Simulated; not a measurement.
Reactions of CH8AlNOSi, SMILES `C[O][Al]([NH2])[SiH3]`.

Isolated molecules relaxed with PBE0-D4/def2-TZVP; ΔE leaves out vibrations. CCSD(T)/CBS adds triple-zeta CCSD(T) − MP2 to the extrapolated MP2 energy (def2 sets, frozen cores). This one scheme is used for every species. Open shells (•) are unrestricted, without spin–orbit coupling. Each species was taken in one conformer, which may not be the lowest.

Task: Order these by ΔE at CCSD(T)/CBS, lowest first. (Best estimate.)
A. `C[O][Al]([NH2])[SiH3]` + HCl → `C[O][Al]([NH2])[Cl]` + SiH₄
B. `C[O][Al]([NH2])[SiH3]` → `[OH][AlH][CH2]N[SiH3]`
C. `C[O][Al]([NH2])[SiH3]` + `C=C[SiH2]N` → `C=C[SiH2]N[SiH3]` + `C[O][AlH][NH2]`
D. `C[O][Al]([NH2])[SiH3]` + `C=C(N)CF` → `C[O][Al]([NH2])[NH2]` + `C=C([SiH3])CF`
E. `C[O][Al]([NH2])[SiH3]` + `[AlH2][SiH2]S` → `[NH2][AlH][SiH3]` + `C[O][AlH][SiH2]S`
F. `C[O][Al]([NH2])[SiH3]` + `NC(O)(O)F` → `NC(O)(F)O[SiH3]` + `C[O][AlH][NH2]`
G. `C[O][Al]([NH2])[SiH3]` → `C[O][Al][NH2]`• + `[SiH3]`•
H. `C[O][Al]([NH2])[SiH3]` + `O[SiH3]` → `[NH2][Al]([SiH3])[SiH2]O` + CH₃OH

Result: A (-159.2 kJ/mol), D (-108.0 kJ/mol), F (-72.1 kJ/mol), C (-48.2 kJ/mol), E (-10.3 kJ/mol), B (+50.4 kJ/mol), H (+141.1 kJ/mol), G (+315.9 kJ/mol).

Largest T1 diagnostic: 0.015, for `[SiH3]`•.

Wall-clock times of runs on species here (2 to 14 atoms): PBE0-D4/def2-TZVP relaxation (21 runs), 0.65 s to 2.7 min each; PBE0-D4/def2-TZVP vibrational analysis (15 runs), 1.5 s to 5.3 min each. They ran on 2 to 4 threads of various AMD EPYC and Arm Neoverse processors (where recorded). Some hosts were shared with other jobs. The program was a development build.
